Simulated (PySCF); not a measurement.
Constitutional and geometric isomers with formula C3H8Si. Isolated molecules, 0 K electronic values unless said otherwise. One relaxed conformer stands for each flexible species; it need not be the lowest. Strings in code marks are SMILES.

The HOMO–LUMO gap from two functionals at the same geometries (PBE0-D3(BJ)/def2-TZVP), both in PySCF: PBE-D3(BJ)/def2-TZVP and PBE0-D3(BJ)/def2-TZVP. 

```json
[
 {"species": "`C/C=[SiH]\\C`", "PBE-D3(BJ)/def2-TZVP (eV)": "3.56", "PBE0-D3(BJ)/def2-TZVP (eV)": "5.33"},
 {"species": "`CCC=[SiH2]` (C–C–C–Si torsion 119°)", "PBE-D3(BJ)/def2-TZVP (eV)": "3.39", "PBE0-D3(BJ)/def2-TZVP (eV)": "5.13"},
 {"species": "`CC[SiH]=C` (C–Si–C–C torsion 0°)", "PBE-D3(BJ)/def2-TZVP (eV)": "3.78", "PBE0-D3(BJ)/def2-TZVP (eV)": "5.60"},
 {"species": "`C1([SiH3])CC1`", "PBE-D3(BJ)/def2-TZVP (eV)": "7.12", "PBE0-D3(BJ)/def2-TZVP (eV)": "9.20"},
 {"species": "`C1C[SiH2]C1`", "PBE-D3(BJ)/def2-TZVP (eV)": "6.22", "PBE0-D3(BJ)/def2-TZVP (eV)": "8.27"},
 {"species": "`C/C=C/[SiH3]`", "PBE-D3(BJ)/def2-TZVP (eV)": "5.25", "PBE0-D3(BJ)/def2-TZVP (eV)": "7.36"}
]
```

Over these rows, drawn at random from the members with no instability flagged (it was tested for open shells, ions and some series alone), PBE minus PBE0-D3(BJ): mean -1.93 eV, from -2.11 eV to -1.74 eV.
